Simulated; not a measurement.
# Reading a saddle point

A first-order saddle point of CH₇ClOSi, singlet, PBE0-D4/def2-TZVP, with one imaginary mode of 1297i cm⁻¹:

Si1  (-0.492, 0.619, 1.043)
O2  (-0.035, 0.269, -0.684)
C3  (0.249, -1.003, -1.268)
H4  (-1.385, -0.583, 1.062)
H5  (-1.419, 1.740, 1.336)
Cl6  (0.769, 0.074, 2.600)
H7  (0.680, 1.090, -0.380)
H8  (0.702, 1.757, 0.532)
H9  (1.242, -1.344, -0.970)
H10  (-0.502, -1.712, -0.919)
H11  (0.191, -0.907, -2.352)
(Å)

Computed with an electronic-structure code (basis: def2-TZVPP and def2-QZVPP); correlated methods freeze the cores. Extrapolation: Hartree–Fock as exp(−7.88 √X), correlation as X^−2.97.

Which contacts change along the imaginary mode, and what lies on either side? (A judgement: the text doesn't fix the answer.)

The calculation gives: The step is CH₅ClOSi ([CH3][O][SiH2][Cl]) + H₂ → SiH₃Cl ([SiH3][Cl]) + CH₄O ([CH3][OH]), with the molecules in contact on both sides. Shortening one way: Si1–H8, O2–H7; lengthening the same way: Si1–O2, H7–H8.
```tsv
pair	one side (Å)	saddle (Å)	other side (Å)
Si1–H8	4.62	1.73	1.48
O2–H7	2.57	1.13	0.96
Si1–O2	1.63	1.82	2.60
H7–H8	0.75	1.13	2.94
```

Which side is lower, and how far does the saddle lie above each? (To be estimated.)

By the calculation: The side with Si1–O2, H7–H8 short is lower by 70.8 kJ/mol; the saddle lies 229.3 kJ/mol above it and 158.5 kJ/mol above the other (CCSD(T) at an estimated basis limit (MP2 extrapolated from triple and quadruple zeta, plus CCSD(T) − MP2 in triple zeta); electronic energies).

The T1 diagnostic stays at or below 0.012.

Labels in which every atom is bracketed show which atoms are joined, not bond orders.

For scale, one of the runs: CCSD(T)/def2-TZVPP, 244 basis functions, launched by `dft run in.yaml --threads 4 --pin off --events-out ev --progress --plain --max-ram 9574MiB`. Time: 2.6 min of wall clock on 4 CPU threads of an Intel Xeon; the host was shared. Peak host memory: 4.7 GiB.
